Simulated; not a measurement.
`CCC(CC(C)C(=O)OC)C(=O)OC`. The state is a singlet with charge 0. Geometry PBE-D4/def2-SVP; atoms count from 1.

```xyz
32

C    -2.1990    0.7238    0.7822
C    -1.9027   -0.5560   -0.0028
C    -0.6521   -0.4802   -0.9195
C     0.6361   -0.0688   -0.1911
C     1.0156   -0.9618    1.0118
C     1.3883   -2.3911    0.6184
C     2.1555   -0.2968    1.7718
O     3.3070   -0.6845    1.8238
O     1.7221    0.8336    2.3931
C     2.7257    1.5746    3.0947
C    -0.9323    0.4985   -2.0514
O    -0.5673    1.6590   -2.1003
O    -1.7013   -0.0787   -3.0117
C    -2.0853    0.7858   -4.0874
H    -2.3099    1.6003    0.1120
H    -1.3908    0.9652    1.5022
H    -3.1382    0.6199    1.3612
H    -1.7705   -1.4082    0.6981
H    -2.7719   -0.8257   -0.6385
H    -0.5313   -1.4781   -1.3904
H     1.4780   -0.0702   -0.9160
H     0.5302    0.9816    0.1433
H     0.1548   -0.9749    1.7149
H     1.6477   -2.9975    1.5079
H     2.2730   -2.3925   -0.0492
H     0.5522   -2.8936    0.0935
H     2.2015    2.4150    3.5833
H     3.2322    0.9401    3.8497
H     3.4961    1.9584    2.3949
H    -2.6794    0.1670   -4.7833
H    -1.1934    1.1984   -4.6007
H    -2.6906    1.6373   -3.7145
```

**Question.** Estimate the Mulliken populations of the heavy atoms from the PBE0/def2-TZVP orbitals of the program.

**Answer.** 
| atom | charge (e) |
| --- | --- |
| C1 | -0.42 |
| C2 | -0.25 |
| C3 | 0.06 |
| C4 | -0.36 |
| C5 | 0.02 |
| C6 | -0.38 |
| C7 | 0.29 |
| O8 | -0.34 |
| O9 | -0.23 |
| C10 | -0.24 |
| C11 | 0.25 |
| O12 | -0.34 |
| O13 | -0.23 |
| C14 | -0.24 |
Mulliken values depend strongly on the basis.

**Question.** And the Mayer bond orders between heavy atoms (over 0.3)?

**Answer.** C1–C2 1.01 (1.53 Å); C2–C3 0.91 (1.55 Å); C3–C4 0.97 (1.54 Å); C3–C11 0.98 (1.52 Å); C4–C5 0.96 (1.55 Å); C5–C6 0.98 (1.53 Å); C5–C7 0.97 (1.52 Å); C7–O8 2.03 (1.22 Å); C7–O9 1.19 (1.36 Å); O9–C10 0.92 (1.43 Å); C11–O12 1.99 (1.22 Å); C11–O13 1.21 (1.36 Å); O13–C14 0.92 (1.43 Å).
